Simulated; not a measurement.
Gas-phase electronic energies from the program, PBE0-D4/def2-TZVP geometries. CCSD(T)/CBS adds triple-zeta CCSD(T) − MP2 to the extrapolated MP2 energy (def2 sets, frozen cores). One conformer a species, not always the lowest.

Consider the substitution at a C–C bond: `B[SiH](C)CC` + `[NH2][Al]([F])[Cl]` → `C[NH][Al]([F])[Cl]` + `B[SiH](C)C`.

```csv
species,SCS-MP2/def2-TZVPP energy (Eh)
`B[SiH](C)CC`,-434.44930
`[NH2][Al]([F])[Cl]`,-857.47824
`C[NH][Al]([F])[Cl]`,-896.68535
`B[SiH](C)C`,-395.23017
```

Question: Work out ΔE.

Answer: ΔE = (-896.68535) + (-395.23017) − (-434.44930) − (-857.47824) = 0.01202 Eh = +31.6 kJ/mol. CCSD(T)/CBS gives +34.1 kJ/mol.

Largest T1 diagnostic among the species: 0.011.

In def2-TZVPP, CCSD(T) changes the Hartree–Fock value by +5.9 kJ/mol (the triples alone add +0.5 kJ/mol) and MP2 changes it by +8.5 kJ/mol.

Wall-clock times of runs on species here: PBE0-D4/def2-TZVP vibrational analysis (2 runs), 56 to 91 s each. They ran on 2 to 4 threads of Arm Neoverse V2 (where recorded). Some shared hosts; development build.
